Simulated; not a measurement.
Mean bond length (Å) of eight compounds of closed-shell metals: PBE-D3(BJ) beside PBE0-D3(BJ), computed with an electronic-structure code for isolated molecules in the bases named; differences from unrounded values. The eight are the first of their class met in an unordered collection, after screening for sound electronic states; none was chosen by its value. Each level has its own optimised geometry.

```json
[
 {"molecule": "Al(Me)(SH)2 (CH5AlS2), SMILES [CH3][Al]([SH])[SH]", "basis": "def2-SVP", "PBE0-D3(BJ)": "1.542", "PBE-D3(BJ)": "[?]", "difference": "[?]"},
 {"molecule": "C2H7MgNSe, SMILES [N](C)(C)[Mg][SeH]", "basis": "def2-SVP", "PBE0-D3(BJ)": "1.394", "PBE-D3(BJ)": "1.405", "difference": "0.010"},
 {"molecule": "Ga(F)2(OH)(SH2) (F2GaH3OS), SMILES S.[OH][Ga]([F])[F] (of its parts, which are bonded in the computed structure), neutral, multiplicity 1", "basis": "def2-SVP", "PBE0-D3(BJ)": "1.644", "PBE-D3(BJ)": "1.664", "difference": "0.020"},
 {"molecule": "Ga(H)(Br)(OMe) (CH₄BrGaO), SMILES C[O][GaH][Br]", "basis": "def2-SVP", "PBE0-D3(BJ)": "1.474", "PBE-D3(BJ)": "1.487", "difference": "0.013"},
 {"molecule": "Al(H)2(Me)(AsH3) (CH₈AlAs), SMILES [AsH3].[CH3][AlH2] (of its parts, which are bonded in the computed structure), neutral, multiplicity 1", "basis": "def2-SVP", "PBE0-D3(BJ)": "1.568", "PBE-D3(BJ)": "[?]", "difference": "[?]"},
 {"molecule": "CH6AlFOSi, SMILES [CH3][Al]([F])[O][SiH3]", "basis": "def2-SVP", "PBE0-D3(BJ)": "1.472", "PBE-D3(BJ)": "[?]", "difference": "[?]"},
 {"molecule": "Ga(F)(Me)2(OH2) (C₂H₈FGaO), SMILES O.[CH3][Ga]([CH3])[F] (of its parts, which are bonded in the computed structure), neutral, multiplicity 1", "basis": "def2-SVP", "PBE0-D3(BJ)": "1.372", "PBE-D3(BJ)": "1.386", "difference": "0.013"},
 {"molecule": "C2H5AlCl2O, SMILES CC[O][Al]([Cl])[Cl]", "basis": "def2-SVP", "PBE0-D3(BJ)": "1.427", "PBE-D3(BJ)": "1.439", "difference": "0.012"}
]
```

Task: What belongs in the gaps? (The exact figures need the calculation; the answer reports its results.)

Result: 
- Al(Me)(SH)2 (CH5AlS2), SMILES [CH3][Al]([SH])[SH], PBE-D3(BJ): 1.553
- Al(Me)(SH)2 (CH5AlS2), SMILES [CH3][Al]([SH])[SH], difference: 0.011
- CH6AlFOSi, SMILES [CH3][Al]([F])[O][SiH3], PBE-D3(BJ): 1.483
- CH6AlFOSi, SMILES [CH3][Al]([F])[O][SiH3], difference: 0.011
- Al(H)2(Me)(AsH3) (CH₈AlAs), SMILES [AsH3].[CH3][AlH2] (of its parts, which are bonded in the computed structure), neutral, multiplicity 1, PBE-D3(BJ): 1.578
- Al(H)2(Me)(AsH3) (CH₈AlAs), SMILES [AsH3].[CH3][AlH2] (of its parts, which are bonded in the computed structure), neutral, multiplicity 1, difference: 0.011

PBE-D3(BJ) lies below PBE0-D3(BJ) in 0 and above it in 8 of the eight; the mean signed difference is 0.013 and the largest 0.020 Å.
